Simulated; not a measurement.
`C[SiH2][Se][SiH3]` + `C#CCCC` → `C#CC[SiH2]C` + `CC[Se][SiH3]`  (formal exchange of groups at the Si–Se bond)

Gas-phase electronic energies from the program, PBE0-D4/def2-TZVP geometries. CCSD(T)/CBS is the MP2 limit (def2-TZVPP, def2-QZVPP) plus CCSD(T) − MP2 in def2-TZVPP, frozen cores. DFT in def2-TZVPP. B3LYP here is the variant with VWN-RPA as its local correlation; programs differ in this. For Se outer-core shells are correlated without core-valence functions, which leaves a few kJ/mol of doubt a bond. Scalar relativity is left out up to krypton. Each species was taken in one conformer, which may not be the lowest.

| level | ΔE (kJ/mol) | difference from CCSD(T)/CBS |
| --- | --- | --- |
| r2SCAN-D4 | 74.6 | -2.4 |
| PBE0-D4 | 77.3 | 0.3 |
| ωB97X-V | 75.7 | -1.3 |
| ωB97M-V | 75.2 | -1.8 |
| B2PLYP | 72.8 | -4.2 |
| PBE | 72.0 | -5.0 |
| PBE0 | 77.0 | 0.0 |
| B3LYP | 71.4 | -5.6 |
| MP2/def2-TZVPP | 74.2 | -2.8 |
| SCS-MP2/def2-TZVPP | 73.3 | -3.7 |
| CCSD(T)/def2-TZVPP | 73.4 | -3.6 |
| MP2/def2-QZVPP | 76.2 | -0.8 |
| SCS-MP2/def2-QZVPP | 75.1 | -1.9 |
| HF/CBS(def2) | 82.2 | 5.2 |
| MP2/CBS(def2) | 77.8 | 0.8 |
| CCSD/CBS(def2) | 78.4 | 1.4 |
| CCSD(T)/CBS | 77.0 | 0 |

Largest T1 diagnostic among the species: 0.011.

In def2-TZVPP, CCSD(T) changes the Hartree–Fock value by −9.0 kJ/mol (the triples alone add −1.4 kJ/mol) and MP2 changes it by −8.2 kJ/mol. From PBE to PBE0 (25 % exact exchange), in def2-TZVPP and without D4, ΔE moves by +5.0 kJ/mol.

CCSD(T)/CBS has its own doubt, a few kJ/mol and more with outer-core shells, so smaller differences from it don't rank the levels.

Wall times of runs on species here (12 to 13 atoms): PBE0-D4/def2-TZVPP single point (4 runs), 2.7 to 5.5 s each; wB97X-V/def2-TZVPP single point (4 runs), 7 to 12 s each; B97M-V/def2-TZVPP single point (3 runs), 9 to 14 s each; PBE0-D4/def2-TZVP relaxation (4 runs), 19 to 29 s each; MP2/def2-QZVPP single point (4 runs), 27 to 36 s each; PBE0-D4/def2-TZVP vibrational analysis (3 runs), 2.6 to 4.2 min each. They ran on 4 threads of Arm Neoverse V1 or Arm Neoverse V2. The hosts were shared, and the program was a development build.
